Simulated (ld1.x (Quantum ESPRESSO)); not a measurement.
## Rh (Z = 45): TM pseudisation with LDA (PZ), fully relativistic reference atom.

ld1.x (Quantum ESPRESSO) 7.5 was run on this input:

```
&input
   title='Rh', zed=45., rel=2, dft='PZ', iswitch=3,
   config='[Kr] 4d8 5s0.5 5p0', rel_dist='average',
   nld=5, rlderiv=2.55, eminld=-3.0, emaxld=5.0, deld=0.02
 /
 &inputp
   pseudotype=2, tm=.true., lloc=0,
   nlcc=.true., rcore=0.90,
   file_pseudopw='Rh.UPF', file_wfcaegen='ae.wfc', file_wfcncgen='nc.wfc', file_beta='beta', file_chi='chi'
 /
3
5P  2  1   0.00   0.00  2.35  2.35  0.0
4D  3  2   8.00   0.00  1.30  1.30  0.0
5S  1  0   0.50   0.00  1.80  1.80  0.0
 &test
   configts(1)='4d8 5s0.5 5p0'
 /
```

Command:

```bash
ld1.x < Rh.in > Rh.out
```

Resulting log (shortened: banner, matrices, multipoles, cross overlaps and the repeated all-electron block are left out):

```
Program LD1 v.7.5
     --------------------------- All-electron run ----------------------------

     Rh
     dirac relativistic calculation

     atomic number is 45.00
     dft =PZ   lsd =0 sic =0 latt =0  beta=0.20 tr2=1.0E-14
     Exchange-correlation= PZ
                           (   1   1   0   0   0   0   0)
     mesh =1233 r(mesh) =  98.82371 a.u. xmin = -7.00 dx = 0.01250
     1 Ry =  13.60569312 eV, c = 137.03599908

     n l j   nl                  e(Ry)          e(Ha)          e(eV)
     Spin orbit split results
     1 0 0.5 1S 1( 2.00)     -1690.4897      -845.2448    -23000.2839
     2 0 0.5 2S 1( 2.00)      -245.3159      -122.6579     -3337.6928
     2 1 0.5 2P 1( 2.00)      -227.2970      -113.6485     -3092.5336
     2 1 1.5 2P 1( 4.00)      -216.6845      -108.3423     -2948.1429
     3 0 0.5 3S 1( 2.00)       -44.0239       -22.0120      -598.9760
     3 1 0.5 3P 1( 2.00)       -36.9646       -18.4823      -502.9290
     3 1 1.5 3P 1( 4.00)       -35.1381       -17.5691      -478.0788
     4 0 0.5 4S 1( 2.00)        -6.3372        -3.1686       -86.2225
     4 1 0.5 4P 1( 2.00)        -4.1862        -2.0931       -56.9565
     4 1 1.5 4P 1( 4.00)        -3.8955        -1.9478       -53.0014
     3 2 1.5 3D 1( 4.00)       -22.5899       -11.2950      -307.3515
     3 2 2.5 3D 1( 6.00)       -22.2293       -11.1147      -302.4454
     4 2 1.5 4D 1( 3.20)        -0.7417        -0.3708       -10.0908
     4 2 2.5 4D 1( 4.80)        -0.7123        -0.3561        -9.6913
     5 0 0.5 5S 1( 0.50)        -0.5704        -0.2852        -7.7612
     5 1 0.5 5P 1( 0.00)        -0.2695        -0.1348        -3.6670
     5 1 1.5 5P 1( 0.00)        -0.2556        -0.1278        -3.4773
     Averaged results
     1 0     1S 1( 2.00)     -1690.4897      -845.2448    -23000.2839
     2 0     2S 1( 2.00)      -245.3159      -122.6579     -3337.6928
     2 1     2P 1( 6.00)      -220.2220      -110.1110     -2996.2732
     3 0     3S 1( 2.00)       -44.0239       -22.0120      -598.9760
     3 1     3P 1( 6.00)       -35.7470       -17.8735      -486.3622
     4 0     4S 1( 2.00)        -6.3372        -3.1686       -86.2225
     4 1     4P 1( 6.00)        -3.9924        -1.9962       -54.3198
     3 2     3D 1(10.00)       -22.3736       -11.1868      -304.4079
     4 2     4D 1( 8.00)        -0.7240        -0.3620        -9.8511
     5 0     5S 1( 0.50)        -0.5704        -0.2852        -7.7612
     5 1     5P 1( 0.00)        -0.2602        -0.1301        -3.5405

     final scf error:  3.8E-15 reached in  28 iterations

     Etot =   -9560.591387 Ry,   -4780.295693 Ha, -130078.472482 eV

     Ekin =    9964.663894 Ry,    4982.331947 Ha,  135576.159020 eV
     Encl =  -23143.221476 Ry,  -11571.610738 Ha, -314879.569281 eV
     Eh   =    3886.020368 Ry,    1943.010184 Ha,   52872.000600 eV
     Exc  =    -268.054173 Ry,    -134.027087 Ha,   -3647.062821 eV

     normalization and overlap integrals

     s(1S/1S) =  1.000000  <r> =   0.0327  <r2> =    0.0014  r(max) =   0.0211
     s(2S/2S) =  1.000000  <r> =   0.1417  <r2> =    0.0237  r(max) =   0.1201
     s(2P/2P) =  1.000000  <r> =   0.1204  <r2> =    0.0178  r(max) =   0.0936
     s(2P/2P) =  1.000000  <r> =   0.1252  <r2> =    0.0191  r(max) =   0.0971
     s(3S/3S) =  1.000000  <r> =   0.3912  <r2> =    0.1753  r(max) =   0.3520
     s(3P/3P) =  1.000000  <r> =   0.3835  <r2> =    0.1712  r(max) =   0.3390
     s(3P/3P) =  1.000000  <r> =   0.3944  <r2> =    0.1808  r(max) =   0.3476
     s(4S/4S) =  1.000000  <r> =   0.9796  <r2> =    1.0892  r(max) =   0.8766
     s(4P/4P) =  1.000000  <r> =   1.0599  <r2> =    1.2905  r(max) =   0.9216
     s(4P/4P) =  1.000000  <r> =   1.0920  <r2> =    1.3703  r(max) =   0.9568
     s(3D/3D) =  1.000000  <r> =   0.3686  <r2> =    0.1626  r(max) =   0.2882
     s(3D/3D) =  1.000000  <r> =   0.3721  <r2> =    0.1655  r(max) =   0.2918
     s(4D/4D) =  1.000000  <r> =   1.5579  <r2> =    3.0020  r(max) =   1.1398
     s(4D/4D) =  1.000000  <r> =   1.5829  <r2> =    3.1043  r(max) =   1.1541
     s(5S/5S) =  1.000000  <r> =   3.0714  <r2> =   10.7941  r(max) =   2.5685
     s(5P/5P) =  1.000000  <r> =   4.0877  <r2> =   19.4015  r(max) =   3.2981
     s(5P/5P) =  1.000000  <r> =   4.2212  <r2> =   20.6753  r(max) =   3.4241

     ------------------------ End of All-electron run ------------------------

     --------------------- Generating NC pseudopotential ---------------------

      Generating local pot.: lloc=0, matching radius rcloc =   1.8000

      Computing core charge for nlcc:

       r > 0.91 : true rho core
       r < 0.91 : rho core = a sin(br)/r    a=  14.68  b=   2.41

      Integrated core pseudo-charge :  10.45

     Fully relativistic calculation: |psi|^2

     Wfc 5P LC norm =  0.99997833 SC norm =  0.00002122 missing  0.00000045

     Wfc 5P LC norm =  0.99997967 SC norm =  0.00001631 missing  0.00000402

     Wfc 4D LC norm =  0.99983243 SC norm =  0.00016754 missing  0.00000003

     Wfc 4D LC norm =  0.99983686 SC norm =  0.00016100 missing  0.00000214

      Wfc   5P  rcut= 2.324  Using Troullier-Martins method

      Wfc   5P  rcut= 2.324  Using Troullier-Martins method

      Wfc   4D  rcut= 1.308  Using Troullier-Martins method

      Wfc   4D  rcut= 1.308  Using Troullier-Martins method

     ------------------- End of pseudopotential generation -------------------

     Computing logarithmic derivative in   2.55259
     Computing logarithmic derivative in   2.55259
     Computing the partial wave expansion
       no projector for channel:   0
     R is outside the sphere for l=    1 j= 0.50
     R is outside the sphere for l=    1 j= 1.50
     R is outside the sphere for l=    2 j= 1.50
     R is outside the sphere for l=    2 j= 2.50

     ---------------------- Testing the pseudopotential ----------------------

     Rh
     dirac relativistic calculation

     atomic number is 45.00   valence charge is  9.00
     dft =PZ   lsd =0 sic =0 latt =0  beta=0.20 tr2=1.0E-14
     mesh =1233 r(mesh) =  98.82371 xmin = -7.00 dx = 0.01250

     n l  j  nl             e AE (Ry)       e PS (Ry)    De AE-PS (Ry)
     3 2 1.5 4D   1( 3.20)       -0.74166       -0.74160       -0.00006
     3 2 2.5 4D   1( 4.80)       -0.71229       -0.71232        0.00003
     1 0 0.5 5S   1( 0.50)       -0.57044       -0.57044       -0.00000
     2 1 0.5 5P   1( 0.00)       -0.26952       -0.26952       -0.00000
     2 1 1.5 5P   1( 0.00)       -0.25557       -0.25557       -0.00000

     eps = 5.1E-15  iter = 14

     Etot =   -9560.591387 Ry,   -4780.295693 Ha, -130078.472482 eV
     Etotps =   -61.185746 Ry,     -30.592873 Ha,    -832.474485 eV

     Ekin =      43.651608 Ry,      21.825804 Ha,     593.910381 eV
     Encl =     -59.347615 Ry,     -29.673807 Ha,    -807.465431 eV
     Ehrt =      40.044934 Ry,      20.022467 Ha,     544.839087 eV
     Ecxc =     -27.851001 Ry,     -13.925501 Ha,    -378.932173 eV
     (Ecc =     -16.201348 Ry,      -8.100674 Ha,    -220.430576 eV)
     Epseu=     -57.683673 Ry,     -28.841836 Ha,    -784.826348 eV

     ---------------------- End of pseudopotential test ----------------------
```

Note: ghost states, extra bound levels that the all-electron valence spectrum of the same l lacks: p3/2 at -1620.7 eV, p1/2 at -842.2 eV. A true bound ghost makes a file unfit for plane-wave use.

Generation and configuration tests took about 1.9 s on one core of a shared server CPU.

Transferability test of the new file with ld1.x, input:

```
&input
   title='Rh', zed=45., rel=2, dft='PZ', iswitch=2,
   config='[Kr] 4d8 5s0.5 5p0', rel_dist='average'
 /
 &test
   file_pseudo='Rh.UPF', nconf=8,
   configts(1)='4d8 5s0.5 5p0',
   configts(2)='4d8 5s1 5p0',
   configts(3)='4d8 5s0 5p0',
   configts(4)='4d7 5s0 5p0',
   configts(5)='4d8.5 5s0.5 5p0',
   configts(6)='4d7 5s1 5p0',
   configts(7)='4d8 5s0 5p1',
   configts(8)='4d7 5s2 5p0'
 /
```

```bash
ld1.x < Rh.test.in > Rh.test.out
```

Pseudopotential blocks of its output, shortened (energy terms left out):

```
     ---------------------- Testing the pseudopotential ----------------------

     n l  j  nl             e AE (Ry)       e PS (Ry)    De AE-PS (Ry)
     3 2 1.5 4D   1( 3.20)       -0.74166       -0.74160       -0.00006
     3 2 2.5 4D   1( 4.80)       -0.71229       -0.71232        0.00003
     1 0 0.5 5S   1( 0.50)       -0.57044       -0.57044       -0.00000
     2 1 0.5 5P   1( 0.00)       -0.26952       -0.26952       -0.00000
     2 1 1.5 5P   1( 0.00)       -0.25557       -0.25557       -0.00000

     eps = 2.9E-15  iter = 14

     Etot =   -9560.591387 Ry,   -4780.295693 Ha, -130078.472482 eV
     Etotps =   -61.185746 Ry,     -30.592873 Ha,    -832.474487 eV

     ---------------------- End of pseudopotential test ----------------------

          ---------------------- Testing the pseudopotential ----------------------

     n l  j  nl             e AE (Ry)       e PS (Ry)    De AE-PS (Ry)
     3 2 1.5 4D   1( 3.20)       -0.46945       -0.47028        0.00083
     3 2 2.5 4D   1( 4.80)       -0.44043       -0.44130        0.00087
     1 0 0.5 5S   1( 1.00)       -0.33760       -0.33743       -0.00017
     2 1 0.5 5P   1( 0.00)       -0.07779       -0.07760       -0.00019
     2 1 1.5 5P   1( 0.00)       -0.06864       -0.06849       -0.00015

     eps = 1.7E-15  iter = 11

     Etot =   -9560.817675 Ry,   -4780.408838 Ha, -130081.551297 eV
     Etotps =   -61.411986 Ry,     -30.705993 Ha,    -835.552636 eV
     dEtot_ae =      -0.226289 Ry
     dEtot_ps =      -0.226240 Ry,   Delta E=      -0.000049 Ry

     ---------------------- End of pseudopotential test ----------------------

          ---------------------- Testing the pseudopotential ----------------------

     n l  j  nl             e AE (Ry)       e PS (Ry)    De AE-PS (Ry)
     3 2 1.5 4D   1( 3.20)       -1.03589       -1.03545       -0.00044
     3 2 2.5 4D   1( 4.80)       -1.00611       -1.00578       -0.00032
     1 0 0.5 5S   1( 0.00)       -0.81705       -0.81755        0.00049
     2 1 0.5 5P   1( 0.00)       -0.47866       -0.47920        0.00054
     2 1 1.5 5P   1( 0.00)       -0.46002       -0.46055        0.00053

     eps = 5.0E-15  iter =  7

     Etot =   -9560.244928 Ry,   -4780.122464 Ha, -130073.758675 eV
     Etotps =   -60.839191 Ry,     -30.419596 Ha,    -827.759369 eV
     dEtot_ae =       0.346458 Ry
     dEtot_ps =       0.346555 Ry,   Delta E=      -0.000096 Ry

     ---------------------- End of pseudopotential test ----------------------

          ---------------------- Testing the pseudopotential ----------------------

     n l  j  nl             e AE (Ry)       e PS (Ry)    De AE-PS (Ry)
     3 2 1.5 4D   1( 2.80)       -1.92962       -1.95032        0.02071  !
     3 2 2.5 4D   1( 4.20)       -1.89657       -1.91690        0.02033  !
     1 0 0.5 5S   1( 0.00)       -1.47023       -1.48121        0.01098  !
     2 1 0.5 5P   1( 0.00)       -1.04461       -1.04368       -0.00093
     2 1 1.5 5P   1( 0.00)       -1.01419       -1.01420        0.00001

     eps = 5.2E-15  iter =  7

     Etot =   -9558.792059 Ry,   -4779.396030 Ha, -130053.991386 eV
     Etotps =   -59.377793 Ry,     -29.688897 Ha,    -807.876034 eV
     dEtot_ae =       1.799327 Ry
     dEtot_ps =       1.807953 Ry,   Delta E=      -0.008626 Ry

     ---------------------- End of pseudopotential test ----------------------

          ---------------------- Testing the pseudopotential ----------------------

     n l  j  nl             e AE (Ry)       e PS (Ry)    De AE-PS (Ry)
     3 2 1.5 4D   1( 3.40)       -0.38029       -0.37761       -0.00268
     3 2 2.5 4D   1( 5.10)       -0.35244       -0.34998       -0.00246
     1 0 0.5 5S   1( 0.50)       -0.30257       -0.30374        0.00117
     2 1 0.5 5P   1( 0.00)       -0.05887       -0.05970        0.00083
     2 1 1.5 5P   1( 0.00)       -0.05111       -0.05191        0.00080

     eps = 8.3E-15  iter = 11

     Etot =   -9560.861259 Ry,   -4780.430630 Ha, -130082.144287 eV
     Etotps =   -61.454866 Ry,     -30.727433 Ha,    -836.136042 eV
     dEtot_ae =      -0.269873 Ry
     dEtot_ps =      -0.269119 Ry,   Delta E=      -0.000753 Ry

     ---------------------- End of pseudopotential test ----------------------

          ---------------------- Testing the pseudopotential ----------------------

     n l  j  nl             e AE (Ry)       e PS (Ry)    De AE-PS (Ry)
     3 2 1.5 4D   1( 2.80)       -1.26211       -1.27005        0.00794  !
     3 2 2.5 4D   1( 4.20)       -1.22999       -1.23772        0.00772  !
     1 0 0.5 5S   1( 1.00)       -0.91772       -0.91793        0.00021
     2 1 0.5 5P   1( 0.00)       -0.55478       -0.55086       -0.00391
     2 1 1.5 5P   1( 0.00)       -0.53343       -0.52989       -0.00354

     eps = 7.5E-15  iter = 12

     Etot =   -9559.983950 Ry,   -4779.991975 Ha, -130070.207879 eV
     Etotps =   -60.573861 Ry,     -30.286931 Ha,    -824.149370 eV
     dEtot_ae =       0.607437 Ry
     dEtot_ps =       0.611885 Ry,   Delta E=      -0.004448 Ry

     ---------------------- End of pseudopotential test ----------------------

          ---------------------- Testing the pseudopotential ----------------------

     n l  j  nl             e AE (Ry)       e PS (Ry)    De AE-PS (Ry)
     3 2 1.5 4D   1( 3.20)       -0.59147       -0.59270        0.00123
     3 2 2.5 4D   1( 4.80)       -0.56203       -0.56329        0.00126
     1 0 0.5 5S   1( 0.00)       -0.42319       -0.42312       -0.00007
     2 1 0.5 5P   1( 0.33)       -0.14543       -0.14532       -0.00011
     2 1 1.5 5P   1( 0.67)       -0.13462       -0.13452       -0.00009

     eps = 5.3E-15  iter = 10

     Etot =   -9560.543246 Ry,   -4780.271623 Ha, -130077.817497 eV
     Etotps =   -61.137554 Ry,     -30.568777 Ha,    -831.818796 eV
     dEtot_ae =       0.048141 Ry
     dEtot_ps =       0.048192 Ry,   Delta E=      -0.000052 Ry

     ---------------------- End of pseudopotential test ----------------------

          ---------------------- Testing the pseudopotential ----------------------

     n l  j  nl             e AE (Ry)       e PS (Ry)    De AE-PS (Ry)
     3 2 1.5 4D   1( 2.80)       -0.66826       -0.67538        0.00712  !
     3 2 2.5 4D   1( 4.20)       -0.63680       -0.64369        0.00689  !
     1 0 0.5 5S   1( 2.00)       -0.40991       -0.40811       -0.00180
     2 1 0.5 5P   1( 0.00)       -0.11571       -0.11279       -0.00292
     2 1 1.5 5P   1( 0.00)       -0.10341       -0.10075       -0.00266

     eps = 1.4E-15  iter = 14

     Etot =   -9560.642630 Ry,   -4780.321315 Ha, -130079.169685 eV
     Etotps =   -61.231437 Ry,     -30.615718 Ha,    -833.096136 eV
     dEtot_ae =      -0.051243 Ry
     dEtot_ps =      -0.045690 Ry,   Delta E=      -0.005553 Ry

     ---------------------- End of pseudopotential test ----------------------
```
